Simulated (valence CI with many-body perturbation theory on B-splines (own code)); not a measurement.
## Valence orbitals of Sg⁹⁹⁺

Level of theory: configuration interaction combined with many-body perturbation theory (CI+MBPT): five valence electrons over a frozen Dirac-Fock core [He], radial functions for each j: 11 s, 11 p, 10 d, 8 f, 5 g, 2 h, with the one-electron correlation potential Σ1, the two-electron term Σ2, the three-electron term Σ3, Breit, model QED; selected CI, second order for the rest, scaled by the run's own slope (own B-spline code, finite nucleus).

The last digits are not significant, and no measured levels were compared; by estimate large intervals hold to a few tenths of a per cent, small ones and those within an open d or f shell to about a per cent. Among the levels kept, up to 5700 cm⁻¹ of a level comes from second order outside the variational space, and about a tenth of that is noise between levels of different J, which matters for small intervals.

These are the spectroscopic orbitals of the CI (the correlating ones are not listed), shaped by the core and the other valence electrons. h is the expectation value of the core's Dirac-Fock operator, without the valence repulsion; Σ1 is computed up to l = 3 at one energy for each symmetry, that of its lowest orbital but kept below the first core excitation, so for empty shells it is not the orbital's own correlation shift; Breit and QED include the response of the core.

| Orbital | h (hartree) | Σ1 (cm⁻¹) | Breit (cm⁻¹) | QED (cm⁻¹) | ⟨r⟩ (bohr) |
| --- | --- | --- | --- | --- | --- |
| 2s1/2 | -1739.4 | -2363 | 472024 | 680525 | 0.04372 |
| 3s1/2 | -731.32 | -646 | 124611 | 189773 | 0.1071 |
| 4s1/2 | -395.28 | -256 | 47308 | 75561 | 0.2008 |
| 5s1/2 | -246.15 | -126 | 23060 | 37179 | 0.3244 |
| 6s1/2 | -167.63 | -70.8 | 12902 | 20904 | 0.4780 |
| 7s1/2 | -121.38 | -43.7 | 7929 | 12884 | 0.6616 |
| 2p1/2 | -1727.3 | -8968 | 983202 | 141864 | 0.03435 |
| 3p1/2 | -728.15 | -2197 | 242344 | 29807 | 0.09828 |
| 4p1/2 | -394.03 | -850 | 88299 | 11306 | 0.1924 |
| 5p1/2 | -245.54 | -414 | 42664 | 5468 | 0.3165 |
| 6p1/2 | -167.29 | -231 | 23769 | 3051 | 0.4706 |
| 7p1/2 | -121.17 | -142 | 14574 | 1872 | 0.6545 |
| 2p3/2 | -1406.7 | -2410 | 189933 | 125441 | 0.04597 |
| 3p3/2 | -632.6 | -623 | 57404 | 33455 | 0.1154 |
| 4p3/2 | -354.5 | -249 | 36062 | 13524 | 0.2154 |
| 5p3/2 | -225.67 | -124 | 18228 | 6762 | 0.3455 |
| 6p3/2 | -155.96 | -70.6 | 10444 | 3853 | 0.5056 |
| 7p3/2 | -114.12 | -43.9 | 6530 | 2401 | 0.6954 |
| 3d3/2 | -631.53 | -250 | 6814 | 2245 | 0.09652 |
| 4d3/2 | -354.05 | -115 | 3830 | 1710 | 0.1969 |
| 5d3/2 | -225.44 | -60.4 | 1719 | 1026 | 0.3273 |
| 6d3/2 | -155.83 | -35.4 | 1041 | 635 | 0.4879 |
| 7d3/2 | -114.03 | -22.4 | 672 | 415 | 0.6781 |
| 3d5/2 | -610.22 | -168 | 1914 | 9785 | 0.1016 |
| 4d5/2 | -344.94 | -75.5 | 1094 | 4756 | 0.2031 |
| 5d5/2 | -220.77 | -39.6 | 530 | 2562 | 0.3349 |
| 6d5/2 | -153.13 | -23.2 | 324 | 1518 | 0.4968 |
| 7d5/2 | -112.34 | -14.7 | 210 | 969 | 0.6885 |
| 4f5/2 | -344.81 | -16.1 | 35.8 | -958 | 0.1739 |
| 5f5/2 | -220.71 | -9.4 | 30.0 | -440 | 0.3059 |
| 6f5/2 | -153.09 | -5.8 | 15.9 | -238 | 0.4680 |
| 7f5/2 | -112.32 | -3.8 | 11.2 | -143 | 0.6599 |
| 4f7/2 | -340.59 | -13.8 | 11.0 | 992 | 0.1772 |
| 5f7/2 | -218.53 | -7.9 | 9.3 | 557 | 0.3096 |
| 6f7/2 | -151.83 | -4.9 | 4.7 | 338 | 0.4723 |
| 7f7/2 | -111.52 | -3.2 | 3.3 | 219 | 0.6649 |
| 5g7/2 | -218.52 |  | 0.1 | -331 | 0.2698 |
| 6g7/2 | -151.82 |  | 0.2 | -191 | 0.4325 |
| 7g7/2 | -111.52 |  | 0.1 | -120 | 0.6253 |
| 5g9/2 | -217.25 |  | 0.0 | 265 | 0.2723 |
| 6g9/2 | -151.09 |  | 0.0 | 156 | 0.4353 |
| 7g9/2 | -111.05 |  | 0.0 | 99.0 | 0.6283 |
| 6h9/2 | -151.09 |  |  |  | 0.3853 |
| 6h11/2 | -150.6 |  |  |  | 0.3873 |

Among the shells of the start configuration 2s2 2p3, Σ1 is largest in size for 2p1/2, where it is 0.0024 % of h.

Lowest root of each symmetry, sizes in configuration state functions:

| J | Parity | Roots | Reference | Variational | Second order | Change by selected CI (cm⁻¹) | Change by second order (cm⁻¹) |
| --- | --- | --- | --- | --- | --- | --- | --- |
| 1/2 | even | 18 | 102 | 31998 | 318613 | -74580 | -966 |
| 3/2 | even | 23 | 157 | 32000 | 626609 | -72764 | -2653 |
| 5/2 | even | 19 | 157 | 31997 | 879838 | -63980 | -2405 |
| 7/2 | even | 8 | 110 | 31989 | 648832 | -49317 | -2711 |
| 9/2 | even | 5 | 67 | 31999 | 495039 | -47385 | -1193 |
| 1/2 | odd | 18 | 101 | 31998 | 337121 | -61719 | -952 |
| 3/2 | odd | 24 | 159 | 31992 | 693714 | -78339 | -1432 |
| 5/2 | odd | 18 | 151 | 31996 | 952141 | -55971 | -2666 |
| 7/2 | odd | 10 | 113 | 31998 | 908624 | -68582 | -1975 |
| 9/2 | odd | 3 | 65 | 31999 | 498372 | -46390 | -549 |
| 11/2 | odd | 2 | 33 | 31988 | 290380 | -69788 | -29 |

A run of the calculation behind this took 95 s (wall time) on one thread of Arm Neoverse V1. The host was shared with other jobs, which can slow a run.
